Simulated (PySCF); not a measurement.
## Am⁷²⁺: ionisation energy

Am⁷²⁺ [Ar] 3d5 (6S) → Am⁷³⁺ [Ar] 3d4 (5D), as a difference of total energies. Computed with PySCF 2.14 in an even-tempered Gaussian basis (17 s from 23 bohr⁻², ratio 2.5; 13 p from 30 bohr⁻², ratio 2.5; 7 d from 30 bohr⁻², ratio 2.5; 4 f from 110 bohr⁻², ratio 2.7; 3 g from 170 bohr⁻², ratio 2.7), with the spin-free X2C one-electron Hamiltonian (Gaussian nucleus). Correlated levels: outer shells: [Ne] frozen; virtual orbitals above 40 to 60 times the deepest correlated orbital energy dropped. The calculations carry no spin-orbit coupling.

```csv
method,ionisation energy (eV)
UHF,9082.0
LDA,9074.9
PBE,9074.5
PBE0,9076.9
r2SCAN,9078.1
r2SCANh,9078.7
BP86,9074.8
MP2 (outer shells),9082.3
SCS-MP2 (outer shells),9081.7
```

Spin-orbit coupling is strong in these open shells (close to jj coupling). The scalar numbers leave it out and a first-order estimate fails, so it can dominate the gap to the real levels.

Breit and QED terms and the two-electron picture change are absent.

For comparison: 8950 ± 70 eV (theoretical estimate listed by NIST; NIST Atomic Spectra Database, ionization energies).
